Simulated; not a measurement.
`CC[SiH2][GaH2]` + `N[SiH3]` → `[SiH3]N[SiH2][GaH2]` + ethane at 700 K and 1 bar (ligand exchange at the Si–C bond).

Program: an electronic-structure code. Geometries: PBE0-D4/def2-TZVP. ΔE: electronic, gas phase. CCSD(T)/CBS is the MP2 limit (def2-TZVPP, def2-QZVPP) plus CCSD(T) − MP2 in def2-TZVPP, frozen cores. This one scheme is used for every species. For Ga outer-core shells are correlated without core-valence functions, which leaves a few kJ/mol of doubt a bond. Scalar relativity is left out up to krypton. One conformer a species, not always the lowest.

```csv
species,CCSD(T)/CBS energy (Eh),H − E (kJ/mol),S (J/(mol·K))
`CC[SiH2][GaH2]`,-2294.52539,341.4,513.6
`N[SiH3]`,-346.80422,180.7,336.4
`[SiH3]N[SiH2][GaH2]`,-2561.63827,283.8,529.8
`CC`,-79.71954,238.1,289.3
```

H − E and S are ideal-gas, rigid-rotor, harmonic terms from PBE0-D4/def2-TZVP, for one conformer and one mirror image of each species. 1 Eh = 2625.50 kJ/mol, R = 8.31446 J/(mol·K).

Task: By hand: ΔE, ΔH, ΔS and ΔG.

Result: ΔE = (-2561.63827) + (-79.71954) − (-2294.52539) − (-346.80422) = -0.02820 Eh = -74.0 kJ/mol. Δ(H − E) = 283.8 + 238.1 − 341.4 − 180.7 = -0.2, so ΔH = -74.2 kJ/mol. ΔS = 529.8 + 289.3 − 513.6 − 336.4 = -30.9 J/(mol·K). ΔG = -74.2 − 700 × (-30.9)/1000 = -52.6 kJ/mol.

Task: By hand: the equilibrium constant, and the temperature at which ΔG would vanish if ΔH and ΔS stayed fixed.

Result: log₁₀ K = −ΔG/(RT ln 10) = 3.9. ΔG = 0 at ΔH/ΔS = 2401 K.

ΔH outweighs TΔS. A doubt of 5 kJ/mol in ΔE shifts log₁₀ K by 0.4 here. Other conformers and mirror images would add mixing entropy, several J/(mol·K) or more a flexible species. Modes under 60 cm⁻¹, often nearly free rotors, make the harmonic entropy too high. These are equilibria of isolated gas molecules and say nothing of rates. Largest T1 diagnostic: 0.013 (customary marks: 0.02 for closed shells, 0.045 for open ones).

Wall-clock times of runs on species here (7 to 13 atoms): PBE0-D4/def2-TZVPP single point (4 runs), 0.6 to 5.5 s each on 2 to 4 threads; CCSD(T)/def2-TZVPP single point (4 runs), 3.6 s to 5.1 min each on 2 to 4 threads; MP2/def2-QZVPP single point (2 runs), 19 to 51 s each on 4 threads; CCSD(T)/def2-QZVPP single point (2 runs), 49 s to 4.8 min each on 2 to 4 threads. They ran on various Arm Neoverse and Intel Xeon processors (where recorded). Some hosts were shared with other jobs. The program was a development build.
